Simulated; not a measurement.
An input meant for [Cu(SH)2]- (CuH₂S₂⁻) (charge -1, singlet).

```yaml
crystal:
  periodic: [false, false, false]
  atoms:
    - {symbol: Cu, position_ang: [0.132941, -0.330288, 0.006300]}
    - {symbol: S, position_ang: [0.246841, -0.274406, 2.156733]}
    - {symbol: H, position_ang: [0.774882, 0.962046, 2.254199]}
    - {symbol: S, position_ang: [0.040615, -0.439654, -2.143063]}
    - {symbol: H, position_ang: [-1.195280, 0.082301, -2.274160]}
basis:
  gaussian: {orbitals: pcseg-2}
total_charge: -1
hamiltonian: {xc: {name: HF}}
correlation: {method: mp2, frozen_orbitals: {Cu: 0}}
scf: {omitted_lower_state_checks: [starts]}
```

```sh
$ dft run in.yaml --threads 4 --pin off --events-out ev --progress --plain --max-ram 3916MiB
```

It prints (some lines left out):

```
Functional definition: HF
Error: "frozen_orbitals" has no count for S
```

In this input frozen orbitals are typed for one element alone, and the program wants a count for each (the count typed has to fit that element's core, too). The input was rejected before any iteration.

Time and hardware: the calculation behind this (5 atoms in its input) lasted 0.05 s of wall time on 4 threads of Arm Neoverse V2. The host was shared with other jobs. The program was a development build.
